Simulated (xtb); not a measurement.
C4H12N2Sb (SMILES C[N](C)[Sb][N](C)C), doublet, geometry from GFN2-xTB (the spin is typed, not shown lowest); GFN0-xTB run with xtb 6.7.1.

Here is a job for xtb.
```
$ xtb coord --gfn 0 --uhf 1 --json

# file coord
$coord
      0.4490873664      -0.1750103143       1.4710346628  sb
     -0.9884327957       2.9635119345      -0.3193450635  n
     -1.3912362718       3.0294615433      -2.9972735925  c
     -0.3530054888       5.3824889684       0.7297830898  c
     -2.9800648205       4.2810847733      -3.4285232293  h
      0.2692524490       3.7268583744      -4.0302317939  h
     -1.8407583130       1.1294295515      -3.6333472991  h
      1.3763810213       6.1782192291      -0.0971486091  h
     -1.8928556623       6.7188134272       0.3865859787  h
     -0.0825189163       5.2032142981       2.7616964788  h
     -0.3783500232      -2.5086903265      -1.6026868174  n
     -1.4798033133      -4.9119327258      -0.9397348180  c
      1.6626121871      -2.8443760785      -3.3831265087  c
     -2.3029027798      -5.7648786213      -2.6326220240  h
     -0.1008985438      -6.2557907102      -0.1617027684  h
     -2.9768712400      -4.6211476980       0.4400248257  h
      3.1345419754      -4.1360212702      -2.6909133475  h
      0.9087377160      -3.6304177890      -5.1405668913  h
      2.5205775731      -1.0214393758      -3.7996841296  h
$end
```

Output, abridged:

```
   ID    Z sym.   atoms
    1   51 sb     1
    2    7 n      2, 11
    3    6 c      3, 4, 12, 13
    4    1 h      5-10, 14-19

           -------------------------------------------------
          |                Calculation Setup                |
           -------------------------------------------------

           -------------------------------------------------
          |                 G F N 0 - x T B                 |
           -------------------------------------------------

          ...................................................
          :                      SETUP                      :
          :.................................................:
          :  # basis functions                  58          :
          :  # atomic orbitals                  57          :
          :  # shells                           39          :
          :  # electrons                        43          :
          :  electronic temp.          300.0000000     K    :
          :  accuracy                    1.0000000          :
          :  -> integral cutoff          0.2500000E+02      :
          :  -> integral neglect         0.1000000E-07      :
          ...................................................

         :::::::::::::::::::::::::::::::::::::::::::::::::::::
         ::                     SUMMARY                     ::
         :::::::::::::::::::::::::::::::::::::::::::::::::::::
         :: total energy             -23.627997033340 Eh    ::
         :: gradient norm              0.027119859536 Eh/a0 ::
         :: HOMO-LUMO gap              1.996341876297 eV    ::
         ::.................................................::
         :: H0 energy                -23.757622931167 Eh    ::
         :: repulsion energy           0.275202664003 Eh    ::
         :: electrostat energy        -0.088696794346 Eh    ::
         :: -> Gsolv                   0.000000000000 Eh    ::
         ::    -> Gsasa                0.000000000000 Eh    ::
         ::    -> Gshift               0.000000000000 Eh    ::
         :: dispersion energy         -0.006673933006 Eh    ::
         :: short-range corr.         -0.050206038824 Eh    ::
         :: add. restraining           0.000000000000 Eh    ::
         :: total charge               0.000000000000 e     ::
         :::::::::::::::::::::::::::::::::::::::::::::::::::::

           -------------------------------------------------
[...]
    16   1 h        0.925     0.046     2.376     2.410
    17   1 h        0.923     0.031     2.579     2.511
    18   1 h        0.924     0.050     2.317     2.380
    19   1 h        0.925     0.047     2.353     2.399

 Mol. C6AA /au·bohr⁶  :       4770.097895
 Mol. C8AA /au·bohr⁸  :     183879.640404
 Mol. α(0) /au        :        113.160935

Wiberg/Mayer (AO) data.
largest (>0.10) Wiberg bond orders for each atom

 ---------------------------------------------------------------------------
     #   Z sym  total        # sym  WBO       # sym  WBO       # sym  WBO
 ---------------------------------------------------------------------------
     1  51 sb   2.068 --     2 n    0.994    11 n    0.910
     2   7 n    2.989 --     1 sb   0.994     3 c    0.977     4 c    0.975
     3   6 c    3.945 --     7 h    0.977     2 n    0.977     5 h    0.976
                             6 h    0.975
     4   6 c    3.943 --     9 h    0.976     2 n    0.975    10 h    0.975
                             8 h    0.975
     5   1 h    0.987 --     3 c    0.976
     6   1 h    0.981 --     3 c    0.975
     7   1 h    0.991 --     3 c    0.977
     8   1 h    0.982 --     4 c    0.975
     9   1 h    0.986 --     4 c    0.976
    10   1 h    0.984 --     4 c    0.975
    11   7 n    2.926 --    12 c    0.977    13 c    0.976     1 sb   0.910
    12   6 c    3.944 --    11 n    0.977    16 h    0.977    15 h    0.976
                            14 h    0.976
    13   6 c    3.946 --    19 h    0.978    18 h    0.977    11 n    0.976
                            17 h    0.976
    14   1 h    0.987 --    12 c    0.976
    15   1 h    0.979 --    12 c    0.976
    16   1 h    0.996 --    12 c    0.977
    17   1 h    0.981 --    13 c    0.976
    18   1 h    0.987 --    13 c    0.977
    19   1 h    0.994 --    13 c    0.978
 ---------------------------------------------------------------------------

Topologies differ in total number of bonds
Writing topology from bond orders to xtbtopo.mol

 dipole moment from electron density (au)
     X       Y       Z
   1.1921  -0.2504   1.4255  total (Debye):    4.766

           -------------------------------------------------
          | TOTAL ENERGY              -23.627997033340 Eh   |
          | GRADIENT NORM               0.027119859536 Eh/α |
          | HOMO-LUMO GAP               1.996341876297 eV   |
           -------------------------------------------------

normal termination of xtb
```
